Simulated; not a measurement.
`[CH3][Ta]([NH2])(=[S])[Cl]` + HCl → `[NH2][Ta](=[S])([Cl])[Cl]` + CH₄ at 400 K and 1 bar (ligand exchange at a Ta–C bond).

Program: an electronic-structure code. Geometries: PBE0-D4/def2-TZVP. ΔE: electronic, gas phase. CCSD(T)/CBS adds triple-zeta CCSD(T) − MP2 to the extrapolated MP2 energy (def2 sets, frozen cores). This one scheme is used for every species. def2 core potentials past Kr. For Ta outer-core shells are correlated without core-valence functions, which leaves a few kJ/mol of doubt a bond. One conformer a species, not always the lowest.

```
                     species  CCSD(T)/CBS energy (Eh)  H − E (kJ/mol)  S (J/(mol·K))
`[CH3][Ta]([NH2])(=[S])[Cl]`              -1010.37366           205.1          431.0
                         HCl               -460.38127            29.6          195.4
 `[NH2][Ta](=[S])([Cl])[Cl]`              -1430.35946           112.6          415.3
                         CH₄                -40.46206           131.3          197.2
```

H − E and S are ideal-gas, rigid-rotor, harmonic terms from PBE0-D4/def2-TZVP, for one conformer and one mirror image of each species. 1 Eh = 2625.50 kJ/mol, R = 8.31446 J/(mol·K).

Q: By hand: ΔE, ΔH, ΔS and ΔG.

A: ΔE = (-1430.35946) + (-40.46206) − (-1010.37366) − (-460.38127) = -0.06659 Eh = -174.8 kJ/mol. Δ(H − E) = 112.6 + 131.3 − 205.1 − 29.6 = 9.2, so ΔH = -165.6 kJ/mol. ΔS = 415.3 + 197.2 − 431.0 − 195.4 = -13.9 J/(mol·K). ΔG = -165.6 − 400 × (-13.9)/1000 = -160.0 kJ/mol.

Q: By hand: the equilibrium constant, and the temperature at which ΔG would vanish if ΔH and ΔS stayed fixed.

A: log₁₀ K = −ΔG/(RT ln 10) = 20.9. ΔG = 0 at ΔH/ΔS = 11914 K, far beyond where these terms or the molecules hold.

The number of gas molecules stays the same, so ΔS is small and ΔH decides. A doubt of 5 kJ/mol in ΔE shifts log₁₀ K by 0.7 here. Other conformers and mirror images would add mixing entropy, several J/(mol·K) or more a flexible species. These are equilibria of isolated gas molecules and say nothing of rates. Largest T1 diagnostic: 0.020 (customary marks: 0.02 for closed shells, 0.045 for open ones).

Wall-clock times of runs on species here (2 to 10 atoms): PBE0-D4/def2-TZVP relaxation (4 runs), 0.65 s to 1.9 min each on 2 to 4 threads, plus one NVIDIA H100 GPU for one of the runs; PBE0-D4/def2-TZVP vibrational analysis (4 runs), 1.5 s to 3.3 min each on 2 to 4 threads, plus one NVIDIA H100 GPU for one of the runs. The processor was AMD EPYC 7R13 (where recorded). Some hosts and some GPUs were shared, and the program was a development build.
